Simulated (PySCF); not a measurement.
H4As2F4Ga2, singlet, at a GFN2-xTB geometry (such geometries of metal compounds can be far from the true shape); PySCF with CAMB3LYP/STO-3G.

Here is a job for PySCF.
```python
from pyscf import gto, scf, dft

mol = gto.Mole()
mol.atom = '''
    Ga    1.265313    1.173053    0.541468
    Ga   -0.960814   -1.089554   -0.410908
    As    0.322040    3.330583    0.074431
    H    -0.222814    3.363744    1.481723
    H    -0.909753    2.614743   -0.385714
    F     2.738926    0.414051    1.176821
    F     0.721506   -0.114751   -1.068641
    As   -0.846018   -3.474342   -0.418276
    H    -1.552106   -3.476785    0.914913
    H     0.472609   -3.359860    0.289077
    F    -0.198096   -0.148184    1.273704
    F    -2.144130    0.183746   -0.826380
'''
mol.basis = 'sto-3g'
mol.charge = 0
mol.spin = 0
mol.verbose = 4
mol.build()

mf = dft.RKS(mol)
mf.xc = 'camb3lyp'
mf.kernel()
```

Q: Predict the main parts of the log of this PySCF run.

A: 
```
PySCF version 2.14.0

[INPUT] verbose = 4
[INPUT] num. atoms = 12
[INPUT] num. electrons = 168
[INPUT] charge = 0
[INPUT] spin (= nelec alpha-beta = 2S) = 0
[INPUT] symmetry False subgroup None
[INPUT] Mole.unit = angstrom
[INPUT] Symbol           X                Y                Z      unit          X                Y                Z       unit  Magmom
[...]
nuclear repulsion = 1945.33537574727
number of shells = 48
number of NR pGTOs = 288
number of NR cGTOs = 96
basis = sto-3g
ecp = {}

******** <class 'pyscf.dft.rks.RKS'> ********
method = RKS
initial guess = minao
damping factor = 0
level_shift factor = 0
DIIS = <class 'pyscf.scf.diis.CDIIS'>
diis_start_cycle = 1
diis_space = 8
diis_damp = 0
SCF conv_tol = 1e-09
SCF conv_tol_grad = None
SCF max_cycles = 50
direct_scf = True
direct_scf_tol = 1e-13
XC library pyscf.dft.libxc version 7.1.2
    S. Lehtola, C. Steigemann, M. J. T. Oliveira, and M. A. L. Marques,  SoftwareX 7, 1–5 (2018)
XC functionals = camb3lyp
    T. Yanai, D. P. Tew, and N. C. Handy,  Chem. Phys. Lett. 393, 51 (2004)
radial grids:
    Treutler-Ahlrichs [JCP 102, 346 (1995); DOI:10.1063/1.469408] (M4) radial grids

becke partition: Becke, JCP 88, 2547 (1988); DOI:10.1063/1.454033
pruning grids: <function nwchem_prune>
grids dens level: 3
symmetrized grids: False
atomic radii adjust function: <function treutler_atomic_radii_adjust>
small_rho_cutoff = 0
Set gradient conv threshold to 3.16228e-05
Initial guess from minao.
tot grids = 178936
init E= -8611.11003060617
[...]
cycle= 1 E= -8621.26502402692  delta_E= -10.2  |g|= 0.851  |ddm|= 3.91
[...]
cycle= 2 E= -8582.58035118671  delta_E= 38.7  |g|=   12  |ddm|= 10.4
[...]
cycle= 3 E= -8593.64485315243  delta_E= -11.1  |g|= 11.2  |ddm|= 7.58
[...]
cycle= 4 E= -8621.38919048695  delta_E= -27.7  |g|= 1.14  |ddm|= 7.02
[...]
cycle= 5 E= -8621.76623181197  delta_E= -0.377  |g|= 0.237  |ddm|= 1.45
[...]
cycle= 6 E= -8621.78657486603  delta_E= -0.0203  |g|= 0.112  |ddm|= 0.579
[...]
cycle= 7 E= -8621.79165022412  delta_E= -0.00508  |g|= 0.0183  |ddm|= 0.193
[...]
cycle= 8 E= -8621.79186298827  delta_E= -0.000213  |g|= 0.00841  |ddm|= 0.053
[...]
cycle= 9 E= -8621.79193172147  delta_E= -6.87e-05  |g|= 0.00333  |ddm|= 0.0288
[...]
cycle= 10 E= -8621.7919637719  delta_E= -3.21e-05  |g|= 0.00209  |ddm|= 0.0265
[...]
cycle= 11 E= -8621.79197294124  delta_E= -9.17e-06  |g|= 0.00124  |ddm|= 0.0136
[...]
cycle= 12 E= -8621.79197683059  delta_E= -3.89e-06  |g|= 0.000652  |ddm|= 0.0122
[...]
cycle= 13 E= -8621.79197726551  delta_E= -4.35e-07  |g|= 0.000179  |ddm|= 0.00384
[...]
cycle= 14 E= -8621.79197731581  delta_E= -5.03e-08  |g|= 7.59e-05  |ddm|= 0.00102
[...]
cycle= 15 E= -8621.79197733012  delta_E= -1.43e-08  |g|= 5.34e-05  |ddm|= 0.000497
[...]
cycle= 16 E= -8621.79197733771  delta_E= -7.6e-09  |g|= 3.53e-05  |ddm|= 0.000446
[...]
cycle= 17 E= -8621.79197733987  delta_E= -2.16e-09  |g|= 1.92e-05  |ddm|= 0.000234
[...]
cycle= 18 E= -8621.79197734042  delta_E= -5.46e-10  |g|= 1.35e-05  |ddm|= 0.000114
[...]
Extra cycle  E= -8621.7919773405  delta_E= -8.73e-11  |g|= 2.15e-05  |ddm|= 7.42e-05
converged SCF energy = -8621.7919773405
```
